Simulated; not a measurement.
Results of a calculation; reference values are marked as such.
Lr4+, 99 electrons, occupied as [Rn] 5f13. Level of theory: Dirac Kohn-Sham, PBE, spin-unpolarised, spherical densities, finite nucleus; open shells fill j = l - 1/2 first; Fermi nuclear charge, rms radius 5.95 fm (estimated from 0.836 A^(1/3) + 0.57 fm) (a radial shooting solver on a logarithmic mesh with Libxc functionals).

Normalised radial functions P(r) = r R(r) (large component), r in bohr:

r	5d3/2	6p3/2
0.002663	0.0012	0.0110
0.004235	0.0035	0.0239
0.006736	0.0101	0.0492
0.01071	0.0288	0.0931
0.01704	0.0795	0.1518
0.02688	0.1957	0.1864
0.04275	0.4064	0.1072
0.06799	0.5871	-0.1293
0.1081	0.3182	-0.2389
0.172	-0.5384	0.1440
0.2735	-0.6609	0.2872
0.435	0.7598	-0.3980
0.6864	1.3901	-0.1919
1.092	0.5836	0.8234
1.736	0.0729	0.8095
2.761	0.0019	0.2330
4.392	0.0000	0.0158
6.984	0.0000	0.0001

5d3/2: eigenvalue -211.84 eV, 2 radial nodes at r = 0.131, 0.350 bohr, <r> = 0.685 bohr, 90 % of the charge inside 0.993 bohr. 6p3/2: eigenvalue -65.946 eV, 4 radial nodes at r = 0.0541, 0.151, 0.339, 0.747 bohr, <r> = 1.51 bohr, 90 % of the charge inside 2.16 bohr.

The calculation behind this needed 0.24 s of wall time on one thread of AMD EPYC 7R43. The host was shared with other jobs, which can slow a run.
